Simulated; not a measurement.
Effect of the nuclear size on the einsteinium ion Es2+, [Rn] 5f11. All-electron calculation, Dirac Kohn-Sham, LDA (Slater exchange, Perdew-Wang correlation), spin-unpolarised, spherical densities, finite nucleus; open shells fill j = l - 1/2 first; Fermi nuclear charge, rms radius 5.85 fm. Program: a radial shooting solver on a logarithmic mesh with Libxc functionals. The rms radius is varied about that value; shifts are against it.

rms radius (fm)  total energy shift (eV)  density at nucleus (e/bohr^3)  1s1/2 shift (meV)  2s1/2 shift (meV)  5p1/2 shift (meV)  6s1/2 shift (meV)  6p1/2 shift (meV)  5f7/2 shift (meV)  7s1/2 (empty) shift (meV)
4.7623                              -248                      1.281e+07             -93800             -17100              -29.0              -61.8              -4.81               3.60                      -8.69
5.324                               -122                      1.188e+07             -46200              -8410              -14.3              -30.4              -2.37               1.77                      -4.27
5.8505                                 0                      1.115e+07              0.000              0.000              0.000              0.000              0.000              0.000                      0.000
6.2308                              90.6                      1.069e+07              34200               6230               10.6               22.5               1.77              -1.31                       3.17
6.4648                               147                      1.042e+07              55700              10100               17.3               36.6               2.87              -2.14                       5.14

Slopes of the eigenvalues against <r^2> in GHz/fm^2, as finite differences over the two radii next to the reference (eigenvalue slopes, not the field-shift constants of lines): 1s1/2 1860000, 2s1/2 338000, 5p1/2 575, 6s1/2 1220, 6p1/2 95.6, 5f7/2 -71.2, 7s1/2 (empty) 172.

Time and hardware: 5 timed runs behind this took 0.2 s of wall time each, on one thread of Arm Neoverse V2. The hosts were shared, so the times are rough.
